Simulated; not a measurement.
Dispersion coefficients C6 (hartree bohr^6) between ground-configuration atoms and ions, from the Casimir-Polder integral (3/pi) of alpha_A(iw) alpha_B(iw). Method: scalar-relativistic Kohn-Sham, LB94 model potential, spin-unpolarised, spherical densities, finite nucleus; Fermi nuclear charge, rms radius of each element as measured or else 0.836 A^(1/3) + 0.57 fm; computed with a radial shooting solver on a logarithmic mesh with Libxc functionals. Response by self-consistent Sternheimer equations with the Hartree and adiabatic LDA kernel, the relativistic mass of each level held fixed and spin-orbit coupling left out. For heavy and open-shell atoms this level of theory can miss by tens of per cent.

C6     Os+    Sr+    At+    As+     Tl
Os+  185.4
Sr+  259.7  431.1
At+  202.8  275.8  223.0
As+  127.6  177.3  139.9  88.25
Tl   281.3  425.0  303.9  193.2  441.4

Static polarisabilities (bohr^3): Os+ ([Xe] 4f14 5d6 6s1) 23.26, Sr+ ([Kr] 5s1) 58.40, At+ ([Hg] 6p4) 22.79, As+ ([Ar] 3d10 4s2 4p2) 15.18, Tl ([Hg] 6p1) 46.24. The combination rule 2 Ca Cb / ((alpha_b/alpha_a) Ca + (alpha_a/alpha_b) Cb) gives 260.0 for At+-Sr+, against 275.8 from the integral.

Time and hardware: 5 timed runs behind this needed 0.4 to 0.89 s of wall time each (median 0.79 s), on one thread (processor not recorded).
